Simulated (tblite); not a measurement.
C4H8NO2Si (doublet state).
SMILES with atom numbers: `[H]/[C:1]=[N:2]\[CH:3]1[O:4][CH2:5][SiH2:6][CH2:7][O:8]1` (hydrogens: H9 on C1; H10 on C3; H11, H12 on C5; H13, H14 on Si6; H15, H16 on C7)
Bond orders are those of one Lewis drawing.

Computed with GFN2-xTB (tblite), gas phase: L-BFGS steps from a force-field or distance-geometry start until the largest atomic force falls under 0.01 eV/Å.

Step 0: E = -687.6725 eV
```
atom  x, y, z in Å  |  force x, y, z in eV/Å
C1      2.7460   -0.6724    0.5153    3.523  -0.271   2.042
N2      1.6582   -0.9281    0.1116   -2.599   0.027  -0.866
C3      1.0826    0.0857   -0.7662   -2.648   1.696  -1.870
O4      0.0204   -0.3845   -1.6439    0.630   0.060   2.083
C5     -1.0926   -0.9482   -0.9028    0.031  -0.502  -0.876
Si6    -1.8834    0.1995    0.3617   -0.505   0.334   0.105
C7     -0.3220    1.1344    0.8883    0.384   0.467   0.720
O8      0.6796    1.3291   -0.1269   -0.032  -1.968  -0.061
H9      3.7165   -0.4326    0.8792   -0.459   0.033  -0.264
H10     1.8448    0.3993   -1.4780    0.110   0.207  -0.218
H11    -0.7648   -1.8737   -0.4266    0.178  -0.170   0.004
H12    -1.8514   -1.2327   -1.6477    0.427   0.027  -0.091
H13    -2.5200   -0.5352    1.5009    0.327   0.251  -0.432
H14    -2.8534    1.1206   -0.2782    0.199  -0.189   0.131
H15    -0.6118    2.1335    1.2540    0.421  -0.149  -0.239
H16     0.1438    0.6143    1.7480    0.014   0.146  -0.169
```

Question: Estimate the geometry and energy of step 1. (The exact step hangs on the optimiser's Hessian estimate; all steps are aligned on step 0, rigid shifts and turns removed.)

Answer: E = -687.7940 eV, largest force 6.528 eV/Å
```
atom  x, y, z in Å  |  force x, y, z in eV/Å
C1      2.7963   -0.6763    0.5444   -5.947  -2.073  -1.718
N2      1.6211   -0.9277    0.0992    4.053   1.654   1.470
C3      1.0448    0.1100   -0.7929   -0.874   0.473  -0.487
O4      0.0294   -0.3836   -1.6142   -0.011  -0.079   0.652
C5     -1.0921   -0.9554   -0.9153   -0.003  -0.246   0.113
Si6    -1.8906    0.2042    0.3632   -0.035   0.123  -0.015
C7     -0.3166    1.1410    0.8986    0.041  -0.106   0.297
O8      0.6792    1.3010   -0.1277   -0.166  -0.749   0.101
H9      3.7099   -0.4321    0.8754    1.866   0.612   0.593
H10     1.8464    0.4023   -1.4811   -0.133   0.248  -0.214
H11    -0.7623   -1.8762   -0.4265    0.110  -0.145  -0.019
H12    -1.8453   -1.2323   -1.6490    0.263  -0.051  -0.399
H13    -2.5153   -0.5316    1.4947    0.247   0.188  -0.323
H14    -2.8506    1.1179   -0.2764    0.087  -0.068   0.049
H15    -0.6058    2.1313    1.2506    0.405   0.171  -0.153
H16     0.1440    0.6164    1.7456    0.097   0.048   0.052
```

The energy changes by -0.1215 eV. The first-order estimate −F·Δx gives -0.7115 eV and the mean of the old and new forces, exact on a quadratic surface, -0.1503 eV. The step makes an angle of 0° with the force vector and moves no atom by more than 0.058 Å.

What follows is the cost of the whole relaxation. On AMD EPYC 9R45, one thread, shared host with 96 logical CPUs at a one-minute load of 40, this took 0.43 s wall.
